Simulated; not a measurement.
The numbers below are computed, except where a source is named.
Dynamic dipole polarisability and lines of the berkelium ion Bk17+, [Hg]. Level of theory: scalar-relativistic Kohn-Sham, LB94 model potential, spin-polarised, spherical densities, finite nucleus; Fermi nuclear charge, rms radius of each element as measured or else 0.836 A^(1/3) + 0.57 fm (a radial shooting solver on a logarithmic mesh with Libxc functionals). Time-dependent linear response with the Hartree and adiabatic LDA kernel, continuum included through the Sternheimer equations, no spin-orbit coupling, so fine structure and intercombination lines are absent. Lines are the poles of the dipole polarisability below minus the highest occupied eigenvalue, found on a grid refined at the orbital gaps; the lowest seven at most are given, and weak or close lines can be missed. The first line takes the name of the lowest orbital gap if no other gap lies below it; otherwise a line is named after a gap within 0.6 % of it, if that gap stands alone.

| photon energy (eV) | alpha (bohr^3) |
|---|---|
| 0 | 0.9047 |
| 28.833 | 1.111 |
| 63.432 | -0.8706 |
| 98.031 | 0.4090 |
| 132.63 | 1.062 |
| 167.23 | 5.964 |
| 201.83 | -0.7182 |
| 236.43 | -0.3095 |

Lines (eV, oscillator strength): 54.287 (22.84 nm, 6s-6p), f = 1.96; 155.64 (7.966 nm, unassigned), f = 0.0458; 160.27 (7.736 nm, unassigned), f = 8.43; 168.52 (7.357 nm, unassigned), f = 5.10; 267.08 (4.642 nm, unassigned), f = 0.0442; 270.07 (4.591 nm, unassigned), f = 0.358. Higher lines, where found, are left out when the end of the mesh affects them. Those listed give 97 % of the static polarisability (sum of f/w^2). Orbital energy gaps for comparison: 6s-6p 50.116 eV; 5d-5f 134.73 eV; 5d-6p 154.47 eV; 6s-7p 164.96 eV; 6s-8p 223.86 eV.

Timing: the run behind this took 12 s of wall time on one thread (processor not recorded).
